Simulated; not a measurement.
Results of a calculation; reference values are marked as such.
Species: No VIII. Configuration: [Hg] 5f11 6p4 (not the ground configuration).

Code: a radial shooting solver on a logarithmic mesh with Libxc functionals. Model: non-relativistic Kohn-Sham, PBE, spin-polarised, spherical densities, point nucleus; open shells are filled with parallel spins first (spin-orbit coupling, left out, can overturn this in heavy ions); relativity is left out, which matters for an element this heavy.

Energy parts (hartree):
| part | energy |
|---|---|
| total | -32781.0463 |
| kinetic | 32775.3203 |
| electron-nucleus | -77451.0666 |
| Hartree | 12407.4609 |
| exchange-correlation | -512.7608 |

Orbitals (lengths in bohr, moments of r in powers of bohr; r(max) is where P^2 peaks; r(90%) holds 90 % of the orbital's charge):
orbital,occ.,eigenvalue (hartree),<r^2>,r(max),r(90%),<r>
1s up,1,-4577.714,0.0002931,0.009840,0.0263,0.01481
1s down,1,-4577.710,0.0002931,0.009840,0.0263,0.01481
2s up,1,-813.6465,0.004466,0.05309,0.0945,0.06176
2s down,1,-813.6422,0.004466,0.05309,0.0945,0.06176
2p up,3,-790.0887,0.003270,0.04103,0.0838,0.05202
2p down,3,-790.0840,0.003269,0.04103,0.0838,0.05202
3s up,1,-214.6482,0.02648,0.1426,0.222,0.1525
3s down,1,-214.6187,0.02648,0.1426,0.222,0.1525
3p up,3,-202.8535,0.02403,0.1333,0.214,0.1443
3p down,3,-202.8256,0.02403,0.1333,0.214,0.1443
3d up,5,-180.8099,0.01800,0.1034,0.191,0.1245
3d down,5,-180.7885,0.01800,0.1034,0.191,0.1245
4s up,1,-59.63314,0.1147,0.3067,0.453,0.3195
4s down,1,-59.61887,0.1147,0.3067,0.453,0.3195
4p up,3,-53.98478,0.1139,0.3025,0.455,0.3173
4p down,3,-53.96953,0.1138,0.3025,0.455,0.3172
4d up,5,-43.39877,0.1101,0.2887,0.455,0.3100
4d down,5,-43.38137,0.1101,0.2887,0.455,0.3099
4f up,7,-28.57297,0.09744,0.2399,0.443,0.2904
4f down,7,-28.54823,0.09739,0.2400,0.443,0.2904
5s up,1,-15.93978,0.4573,0.6132,0.899,0.6402
5s down,1,-15.85215,0.4565,0.6129,0.898,0.6397
5p up,3,-13.59925,0.4890,0.6265,0.935,0.6607
5p down,3,-13.50962,0.4880,0.6262,0.934,0.6600
5d up,5,-9.41510,0.5756,0.6575,1.03,0.7131
5d down,5,-9.32080,0.5738,0.6570,1.03,0.7121
6s up,1,-4.82785,2.008,1.266,1.88,1.347
6s down,1,-4.71153,2.025,1.266,1.89,1.352
5f up,7,-4.32922,0.9050,0.7406,1.34,0.8813
5f down,4,-4.22417,0.9014,0.7390,1.34,0.8792
6p up,3,-4.07896,2.334,1.352,2.04,1.451
6p down,1,-3.96820,2.368,1.354,2.06,1.460

The highest occupied level is 6p down at -107.98 eV. Virial ratio -V/T = 2.00017. The density falls to 0.001 e/bohr^3 at r = 2.87 bohr.

Run time: the calculation behind this needed 0.22 s of wall time on one thread (processor not recorded).
